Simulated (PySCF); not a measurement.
# A series of derivatives of C#C[SiH](Cl)SC=C

Parent skeleton `[CH:1]#[C:2][SiH:3]([Cl:4])[S:5][CH:6]=[CH2:7]`; one hydrogen on atom 7 is replaced by X. Hydrogens on one atom are averaged.

Computational details: NMR shieldings at PBE0/pcSseg-1/GIAO, structure optimised with GFN2-xTB, in PySCF 2.14 (a single conformation, no relativistic terms, one averaged value for each set of equivalent atoms, no solvent model).

Chemical shifts δ = σref − σ; TMS for 13C (σ = 186.93 ppm) and 29Si (σ = 349.16 ppm) and 1H (σ = 31.72 ppm); 35Cl (σ = 949.78 ppm) against HCl; 33S (σ = 503.73 ppm) against CS2, all at this level.

Q: Order these by the shift of C6, most shielded first.
A. X = nPr
B. X = isopropenyl
C. X = ethynyl

A: B (122.1 ppm), A (123.9 ppm), C (144.4 ppm).

Q: Order these by the shift of Si3, most shielded first.
A. X = SSiH3
B. X = CH2SiH3
C. X = nPr

A: C (-23.4 ppm), A (-19.7 ppm), B (-17.4 ppm).

Q: Order these by the shift of C7, most shielded first.
A. X = CH2SiH3
B. X = nPr
C. X = SSiH3
D. X = ethynyl
E. X = CH3
F. X = isopropenyl

A: D (117.4 ppm), C (128.1 ppm), E (133.4 ppm), A (137.0 ppm), F (138.9 ppm), B (142.7 ppm).

Time and hardware: 6 timed runs behind this (PBE0/pcSseg-1 NMR shielding; inputs of 14 to 21 atoms) took 29 to 68 s of wall time each (median 52 s), on one thread of Arm Neoverse V2. The hosts were shared, so the times are rough.
